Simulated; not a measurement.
Complexes of Cu with 10 d electrons: PBE-D4/def2-TZVP single points on relaxed structures, gas phase. Binding counts from free atoms in the multiplicity of their measured ground term, without zero-point energy. Names give formal oxidation states. A dash marks a value that wasn't run or was left out as unsound. The structures are stationary points that may keep the symmetry of their start. Remarks come from the PBE and PBE0 runs and from stability tests at other levels; not every state was tested. HOMO above LUMO (over both spins in singlets and doublets, within one spin in higher multiplets; at PBE or PBE0), or a gap under 0.15 eV within one spin, warns that the state may not be the lowest or that an electron is smeared out.

Problem. Estimate the order by vertical IE (eV), lowest first.
A. Cu(amdMe)(C2H4) (C6H13CuN2) (singlet)
B. Cu(nacnacMe)(PH3) (C7H16CuN2P) (singlet)
C. [Cu(H2O)2]+ (CuO2H4⁺) (singlet)
D. Cu(C2H4)Me (C3H7Cu) (singlet)
E. Cu(amdMe)(C2H2) (C6H11CuN2) (singlet)
F. Cu(AsH3)Me (CH6AsCu) (singlet)

Solution. B (6.44), A (6.77), E (6.86), F (7.93), D (8.18), C (15.35).

In full:

```json
{"species": "Cu(amdMe)(C2H2) (C6H11CuN2)", "atoms": "20", "state": "singlet", "geometry": "r2SCAN-D4/def2-SVP", "HOMO (eV)": "-4.14", "LUMO (eV)": "-1.54", "gap (eV)": "2.60", "vertical IE (eV)": "6.86", "vertical triplet (eV)": "3.28", "binding per atom (eV)": "4.26", "point group (within 0.1 Å)": "–", "remarks": "restricted SCF unstable in HF, gap within one spin near zero at PBE or PBE0 (triplet)"}
{"species": "Cu(nacnacMe)(PH3) (C7H16CuN2P)", "atoms": "27", "state": "singlet", "geometry": "r2SCAN-D4/def2-SVP", "HOMO (eV)": "-4.09", "LUMO (eV)": "-1.01", "gap (eV)": "3.08", "vertical IE (eV)": "6.44", "vertical triplet (eV)": "2.78", "binding per atom (eV)": "4.12", "point group (within 0.1 Å)": "–", "remarks": "gap within one spin near zero at PBE or PBE0 (+1 doublet)"}
{"species": "Cu(amdMe)(C2H4) (C6H13CuN2)", "atoms": "22", "state": "singlet", "geometry": "PBE-D4/def2-SVP", "HOMO (eV)": "-4.08", "LUMO (eV)": "-1.46", "gap (eV)": "2.62", "vertical IE (eV)": "6.77", "vertical triplet (eV)": "3.25", "binding per atom (eV)": "4.18", "point group (within 0.1 Å)": "–", "remarks": "restricted SCF unstable in HF, gap within one spin near zero at PBE or PBE0 (triplet)"}
{"species": "Cu(AsH3)Me (CH6AsCu)", "atoms": "9", "state": "singlet", "geometry": "B3LYP-D4/def2-SVP", "HOMO (eV)": "-4.80", "LUMO (eV)": "-1.31", "gap (eV)": "3.49", "vertical IE (eV)": "7.93", "vertical triplet (eV)": "4.13", "binding per atom (eV)": "2.96", "point group (within 0.1 Å)": "C3", "remarks": "gap within one spin near zero at PBE or PBE0 (triplet)"}
{"species": "[Cu(H2O)2]+ (CuO2H4⁺)", "atoms": "7", "state": "singlet", "geometry": "PBE0-D4/def2-TZVP", "HOMO (eV)": "-10.72", "LUMO (eV)": "-6.85", "gap (eV)": "3.87", "vertical IE (eV)": "15.35", "vertical triplet (eV)": "4.28", "binding per atom (eV)": "–", "point group (within 0.1 Å)": "–", "remarks": "–"}
{"species": "Cu(C2H4)Me (C3H7Cu)", "atoms": "11", "state": "singlet", "geometry": "PBE-D4/def2-SVP", "HOMO (eV)": "-5.01", "LUMO (eV)": "-2.54", "gap (eV)": "2.47", "vertical IE (eV)": "8.18", "vertical triplet (eV)": "3.00", "binding per atom (eV)": "3.83", "point group (within 0.1 Å)": "–", "remarks": "–"}
```

The gap (eV) runs from 2.47 (Cu(C2H4)Me) to 3.87 ([Cu(H2O)2]+). The vertical IE (eV) runs from 6.44 (Cu(nacnacMe)(PH3)) to 15.35 ([Cu(H2O)2]+). The vertical triplet (eV) runs from 2.78 (Cu(nacnacMe)(PH3)) to 4.28 ([Cu(H2O)2]+).

Wall time of the runs, where recorded: PBE0-D4/def2-TZVP single point (6 runs, 7 to 27 atoms), 1.4 to 14 s each on 2 to 4 threads, plus one NVIDIA H100 GPU for 2 of the runs; PBE-D4/def2-TZVP single point (21 runs, 7 to 27 atoms), 0.75 to 18 s each on 2 to 4 threads, plus one NVIDIA H100 GPU for 8 of the runs; PBE0-D4/def2-TZVP relaxation (7 atoms), 6 s on 4 threads; B3LYP-D4/def2-SVP relaxation (9 atoms), 7 s on 4 threads; PBE-D4/def2-SVP relaxation (2 runs, 11 to 22 atoms), 9.5 to 13 s each on 2 to 4 threads, plus one NVIDIA H100 GPU for one of the runs; r2SCAN-D4/def2-SVP relaxation (2 runs, 20 to 27 atoms), 13 to 65 s each on 2 to 4 threads, plus one NVIDIA H100 GPU for one of the runs. They ran on 2 to 4 threads of various AMD EPYC, Arm Neoverse and Intel Xeon processors, plus one NVIDIA H100 GPU for 12 of the runs. Launch command of the longest: `dft run in.yaml --threads 4 --pin off --events-out ev --progress --plain --max-ram 4787MiB`. This isn't a like-for-like benchmark. The hosts and some GPUs were shared, so the times are rough. The program was a development build.
